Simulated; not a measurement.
Reaction (formal exchange of groups at a Zn–Si bond): `[ZnH][SiH]1N[SiH2]1` + `CSC=O` → `C[S][ZnH]` + `O=C[SiH]1N[SiH2]1`

Isolated molecules relaxed with PBE0-D4/def2-TZVP; ΔE leaves out vibrations. CCSD(T)/CBS is the MP2 limit (def2-TZVPP, def2-QZVPP) plus CCSD(T) − MP2 in def2-TZVPP, frozen cores. Functionals use def2-TZVPP. B3LYP here is the variant with VWN-RPA as its local correlation; programs differ in this. Scalar relativity is left out up to krypton. Each species was taken in one conformer, which may not be the lowest.

| level | ΔE (kcal/mol) | difference from CCSD(T)/CBS |
| --- | --- | --- |
| PBE-D4 | -0.9 | 5.8 |
| r2SCAN-D4 | -2.7 | 4.0 |
| PBE0-D4 | -2.7 | 4.0 |
| B3LYP-D4 | -4.4 | 2.3 |
| ωB97X-V | -5.6 | 1.1 |
| ωB97M-V | -5.7 | 1.0 |
| B2PLYP | -5.2 | 1.5 |
| PBE | -1.0 | 5.7 |
| r2SCAN | -2.7 | 4.0 |
| PBE0 | -2.9 | 3.8 |
| B3LYP | -4.7 | 2.0 |
| HF/def2-TZVPP | -10.7 | -4.0 |
| MP2/def2-TZVPP | -5.7 | 1.0 |
| SCS-MP2/def2-TZVPP | -6.9 | -0.2 |
| CCSD/def2-TZVPP | -7.1 | -0.4 |
| CCSD(T)/def2-TZVPP | -5.8 | 0.9 |
| HF/def2-QZVPP | -11.1 | -4.4 |
| MP2/def2-QZVPP | -6.3 | 0.4 |
| SCS-MP2/def2-QZVPP | -7.6 | -0.9 |
| HF/CBS(def2) | -11.2 | -4.5 |
| MP2/CBS(def2) | -6.6 | 0.1 |
| CCSD/CBS(def2) | -8.0 | -1.3 |
| CCSD(T)/CBS | -6.7 | 0 |

Largest T1 diagnostic among the species: 0.016.

In def2-TZVPP, CCSD(T) changes the Hartree–Fock value by +4.8 kcal/mol (the triples alone add +1.3 kcal/mol) and MP2 changes it by +5.0 kcal/mol. From PBE to PBE0 (25 % exact exchange), in def2-TZVPP and without D4, ΔE moves by −1.9 kcal/mol.

CCSD(T)/CBS has its own doubt, a few kJ/mol, so smaller differences from it don't rank the levels.

Wall-clock times of runs on species here (7 to 10 atoms): PBE-D4/def2-TZVPP single point (4 runs), 1.2 to 2.7 s each; B3LYP-D4/def2-TZVPP single point (4 runs), 2.2 to 6 s each; B97M-V/def2-TZVPP single point (3 runs), 4.7 to 10 s each; wB97M-V/def2-TZVPP single point (4 runs), 6 to 14 s each; PBE0-D4/def2-TZVP relaxation (4 runs), 11 to 48 s each; PBE0-D4/def2-TZVP vibrational analysis (3 runs), 43 s to 2.2 min each. They ran on 2 to 4 threads of Arm Neoverse V1 or Arm Neoverse V2. The hosts were shared, and the program was a development build.
